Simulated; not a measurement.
Ideal-gas functions of AlB2H4NO (`N[B]1[AlH][B]1O`) at 800 K and 1 bar, from a frequency run at PBE0-D4/def2-TZVP.

Molar mass 82.64 g/mol, point group C1 (symmetry number 1), electronic degeneracy 1, moments of inertia 118.83, 139.778, 253.539 u Å². Harmonic wavenumbers (cm⁻¹, unscaled): 109, 156, 211, 324, 364, 391, 446, 522, 537, 556, 564, 606, 938, 987, 1375, 1424, 1617, 1867, 3574, 3662, 3829.

Use S(trans) = R[1.5 ln M + 2.5 ln T − 1.1517]; rotational temperatures θ = 24.2544 K / I; S(rot) = R[ln(√π/σ · √(T³/θAθBθC)) + 1.5]; for each mode x = 1.438777 ν̃/T, S = R[x/(eˣ − 1) − ln(1 − e⁻ˣ)] and H = RT x/(eˣ − 1); 1 cm⁻¹ = 0.0119627 kJ/mol; R = 8.31446 J/(mol·K).

Q: By hand: the entropy, in J/(mol·K).

A: Translation 184.4. Rotation: θ = 0.2041, 0.1735, 0.0957 K, giving 124.2. Vibration, mode by mode: 21.88, 18.91, 16.42, 12.92, 11.98, 11.41, 10.37, 9.14, 8.92, 8.65, 8.54, 8.00, 4.89, 4.56, 2.63, 2.45, 1.86, 1.30, 0.10, 0.09, 0.07, in all 165.1. Electronic 0.0. Sum 473.7 J/(mol·K).

Q: By hand: H − E and G − E in kJ/mol, counted from the electronic energy.

A: Zero-point energy ½ × 24059 × 0.0119627 = 143.9; thermal vibration 65.1; translation, rotation and pV give 4 RT = 26.6. H − E = 235.6 kJ/mol, and G − E = 235.6 − 800 × 473.7/1000 = -143.4 kJ/mol.

Vibration gives 35 % of the entropy, 21.9 J/(mol·K) of it from the mode under 150 cm⁻¹: soft modes count most, and the harmonic formula is weakest for them. The sum counts one conformer and one mirror image; others add a mixing term.

Wall-clock times of runs on this molecule (9 atoms): PBE0-D4/def2-TZVP relaxation, 36 s; PBE0-D4/def2-TZVP vibrational analysis, 2.8 min. They ran on 2 threads of Intel Xeon Platinum 8488C. The hosts were shared with other jobs. The program was a development build.
